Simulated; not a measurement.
Reactions of C₃H₆OSi (`[SiH3]OC1=CC1`).

Program: an electronic-structure code. Geometries: PBE0-D4/def2-TZVP. ΔE: electronic, gas phase. CCSD(T)/CBS adds triple-zeta CCSD(T) − MP2 to the extrapolated MP2 energy (def2 sets, frozen cores). This one scheme is used for every species, atoms too. No spin–orbit coupling; open shells (•) take unrestricted orbitals. Spin–orbit coupling would lower the free atoms: a little for C, O, Si. Elements past krypton have def2 core potentials. For I outer-core shells are correlated without core-valence functions, so the limit isn't a true one: a few kJ/mol of doubt a bond, and 10 to 20 or more in all where bonds break to atoms. One conformer a species, not always the lowest.

(1) Order these by ΔE at CCSD(T)/CBS, lowest first. (Best estimate.)
A. `[SiH3]OC1=CC1` + HI → `IC1=CC1` + silanol
B. `[SiH3]OC1=CC1` + `[CH3][AlH][OH]` → `[CH3][AlH][O][SiH3]` + `OC1=CC1`
C. `[SiH3]OC1=CC1` → `C=C1[SiH2]C1O`
D. `[SiH3]OC1=CC1` → `OC1=CC1` + `[SiH2]`
E. `[SiH3]OC1=CC1` + `FC1O[SiH2]1` → `FC1([SiH3])O[SiH2]1` + `OC1=CC1`
F. `[SiH3]OC1=CC1` → 3 C• + 6 H• + O• + Si•
G. `[SiH3]OC1=CC1` + `N=C(O)CO` → `OC/C(O)=N\[SiH3]` + `OC1=CC1`
H. `[SiH3]OC1=CC1` → `[SiH3]C1=CCO1`

Largest T1 diagnostic: 0.023, for `C=C1[SiH2]C1O`.

Answers

(1) A (-33.7 kJ/mol), B (-24.6 kJ/mol), H (+16.9 kJ/mol), G (+34.9 kJ/mol), E (+93.8 kJ/mol), C (+114.5 kJ/mol), D (+318.9 kJ/mol), F (+4238.1 kJ/mol).

Wall-clock times of runs on species here (2 to 13 atoms): PBE0-D4/def2-TZVP relaxation (14 runs), 1.3 to 57 s each on 2 to 4 threads, plus one NVIDIA H100 GPU for one of the runs; PBE0-D4/def2-TZVP vibrational analysis (8 runs), 0.9 s to 3.6 min each on 2 threads. They ran on various AMD EPYC, Arm Neoverse and Intel Xeon processors (where recorded). Some hosts and some GPUs were shared, and the program was a development build.
